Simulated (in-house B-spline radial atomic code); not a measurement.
How G0W0 and RPA depend on the start: Rn⁸⁺

Configuration [Xe] 4f14 5d10. Computed with a B-spline radial code for spherical atoms: all electrons, scalar-relativistic (spin-free one-electron X2C), finite nucleus, each spin shell either full or empty, empty states to l = 9 with an (l + 1/2)⁻⁴ tail; G0W0 by contour deformation at full frequency.

Without the two-electron picture change, the correlation of inner shells comes somewhat too large for so heavy an element.

```
            start  mean-field 5d (eV)  G0W0 (eV)  QP weight  RPA correlation (Eh)
     Hartree-Fock             -157.00    -157.67      0.979               -6.7803
         LDA VWN5             -146.67    -157.66      0.968               -7.1705
              PBE             -146.44    -157.56      0.968               -7.1645
             PBE0             -149.47          ?          ?                     ?
           r2SCAN             -147.23    -157.48      0.971               -7.0935
            HSE06             -149.01    -157.59      0.972               -7.0664
  B3LYP (VWN-RPA)             -148.80    -157.67      0.971               -7.0835
             SCAN             -147.21    -157.40      0.971               -7.0943
             TPSS             -146.54    -157.57      0.969               -7.1476
        BHandHLYP             -152.21    -157.68      0.975               -6.9645
        CAM-B3LYP             -150.75    -157.74      0.973                -7.055
          LC-wPBE             -151.86    -157.72      0.974               -7.0769
            wB97X             -151.76    -157.50      0.975               -7.0447
           PBEsol             -146.44          ?          ?                     ?
             BLYP             -146.16    -157.67      0.968               -7.1663
          r2SCAN0             -150.02    -157.51      0.973               -7.0126
LDA exchange-only             -144.66    -157.82      0.967               -7.1705
```

Task: What G0W0 level, weight and RPA correlation energy follow from the PBE0 start?

Result: G0W0 level -157.56 eV, weight 0.972, RPA correlation -7.0614 hartree.

Task: What G0W0 level, weight and RPA correlation energy follow from the PBEsol start?

Result: G0W0 level -157.58 eV, weight 0.969, RPA correlation -7.1668 hartree.

Task: How much of the dependence on the start does G0W0 remove?

Result: The mean-field levels span 12.3 eV and the G0W0 levels 0.424 eV. Against 154 ± 2.2 eV (NIST, tabulated theory) the G0W0 removal energies are off by +3.40 to +3.82 eV, with spin-orbit coupling, Breit and QED terms left out.

Time and hardware: 15 timed runs behind this took 4 to 5.5 s of wall time each (median 5 s), on one thread (processor not recorded).
